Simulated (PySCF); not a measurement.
H6InNO, neutral, multiplicity 1. Atoms are numbered in the order given.

```xyz
9

In    -0.3404    -0.1433     0.2928
H      0.2411    -1.0834     1.6285
H     -1.9048    -0.1147    -0.4397
O      0.7210     1.5922    -0.0502
H      1.1238     1.9923     0.7261
N      1.0720    -0.6677    -1.5150
H      0.6735    -0.7704    -2.4464
H      1.8189    -1.3502    -1.4019
H      1.4568     0.2844    -1.4080
```

The structure is a stationary point at PBE0-D3(BJ)/def2-SVP. The def2 effective core potentials stand for the cores of In; spin–orbit coupling is left out.

These are IEF-PCM-M06-2X/def2-SVP (PySCF 2.14.0) values and carry that method's errors.

The values are the electrostatic part of the solvation free energy, E(continuum) − E(gas) at the gas-phase geometry, in a cavity of scaled van der Waals radii (PySCF's table); cavitation and dispersion terms are not included. A continuum can't describe solvent molecules that bind to the metal. In vacuum the orbital gap is 8.93 eV. The dipole moment in vacuum is 3.41 D.

Question: Estimate the values in water (ε = 78.36), benzene (ε = 2.27), ethylethanoate (ε = 5.99). (Estimate from the structure and the level; the computed values follow.)

Answer: 
| solvent | ε | ΔG(elec) (kcal/mol) | dipole (D) | gap (eV) |
|---|---|---|---|---|
| water | 78.36 | -10.4 | 4.07 | 9.34 |
| benzene | 2.27 | -4.8 | 3.72 | 9.13 |
| ethylethanoate | 5.99 | -8.1 | 3.93 | 9.26 |
